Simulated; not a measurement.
Reactions of C₂H₆OSi (`[SiH3]C1CO1`).

Program: an electronic-structure code. Geometries: PBE0-D4/def2-TZVP. ΔE: electronic, gas phase. CCSD(T)/CBS is the MP2 limit (def2-TZVPP, def2-QZVPP) plus CCSD(T) − MP2 in def2-TZVPP, frozen cores. This one scheme is used for every species. DFT in def2-TZVPP. B3LYP here is the variant with VWN-RPA as its local correlation; programs differ in this. def2 core potentials past Kr. For I, In, Mg, Te outer-core shells are correlated without core-valence functions, which leaves a few kJ/mol of doubt a bond. Each species was taken in one conformer, which may not be the lowest.

```json
{"reaction": "`[SiH3]C1CO1` + `OC1=CC1` → `[SiH3]OC1=CC1` + `C1CO1`", "PBE-D4 (kJ/mol)": "-78", "MP2/CBS(def2) (kJ/mol)": "-96", "B3LYP-D4 (kJ/mol)": "-94", "CCSD(T)/CBS(def2) (kJ/mol)": "-93"}
{"reaction": "`[SiH3]C1CO1` + H–F → `FC1CO1` + SiH₄", "PBE-D4 (kJ/mol)": "33", "MP2/CBS(def2) (kJ/mol)": "58", "B3LYP-D4 (kJ/mol)": "31", "CCSD(T)/CBS(def2) (kJ/mol)": "47"}
{"reaction": "`[SiH3]C1CO1` + `[OH][MgH]` → `[MgH][O][SiH3]` + `C1CO1`", "PBE-D4 (kJ/mol)": "-117", "MP2/CBS(def2) (kJ/mol)": "-132", "B3LYP-D4 (kJ/mol)": "-132", "CCSD(T)/CBS(def2) (kJ/mol)": "-132"}
{"reaction": "`[SiH3]C1CO1` + `OB(F)[SiH3]` → `OB(F)[SiH2][SiH3]` + `C1CO1`", "PBE-D4 (kJ/mol)": "-30", "MP2/CBS(def2) (kJ/mol)": "-15", "B3LYP-D4 (kJ/mol)": "-21", "CCSD(T)/CBS(def2) (kJ/mol)": "-19"}
{"reaction": "`[SiH3]C1CO1` + `[SiH3][InH2]` → `[SiH3][SiH2][InH2]` + `C1CO1`", "PBE-D4 (kJ/mol)": "-33", "MP2/CBS(def2) (kJ/mol)": "-20", "B3LYP-D4 (kJ/mol)": "-23", "CCSD(T)/CBS(def2) (kJ/mol)": "-23"}
{"reaction": "`[SiH3]C1CO1` + `[F][AlH][SH]` → `[F][AlH][S][SiH3]` + `C1CO1`", "PBE-D4 (kJ/mol)": "-69", "MP2/CBS(def2) (kJ/mol)": "-75", "B3LYP-D4 (kJ/mol)": "-68", "CCSD(T)/CBS(def2) (kJ/mol)": "-71"}
{"reaction": "`[SiH3]C1CO1` + `CC[TeH]` → `CC[Te][SiH3]` + `C1CO1`", "PBE-D4 (kJ/mol)": "-71", "MP2/CBS(def2) (kJ/mol)": "-78", "B3LYP-D4 (kJ/mol)": "-68", "CCSD(T)/CBS(def2) (kJ/mol)": "-71"}
{"reaction": "`[SiH3]C1CO1` + HI → `IC1CO1` + SiH₄", "PBE-D4 (kJ/mol)": "24", "MP2/CBS(def2) (kJ/mol)": "25", "B3LYP-D4 (kJ/mol)": "28", "CCSD(T)/CBS(def2) (kJ/mol)": "29"}
```

Largest T1 diagnostic: 0.014, for `[SiH3][SiH2][InH2]`.

Wall times of runs on species here (2 to 12 atoms): PBE-D4/def2-TZVPP single point (19 runs), 0.2 to 4.7 s each; PBE0-D4/def2-TZVPP single point (19 runs), 0.15 to 7 s each; CCSD(T)/def2-QZVPP single point (5 runs), 0.75 s to 4.3 min each; MP2/def2-QZVPP single point (14 runs), 6.5 to 42 s each; CCSD(T)/def2-TZVPP single point (19 runs), 0.25 s to 7.5 min each; PBE0-D4/def2-TZVP vibrational analysis (17 runs), 1.2 s to 5.2 min each. They ran on 2 to 4 threads of various Arm Neoverse and Intel Xeon processors (where recorded). Some hosts were shared, and the program was a development build.
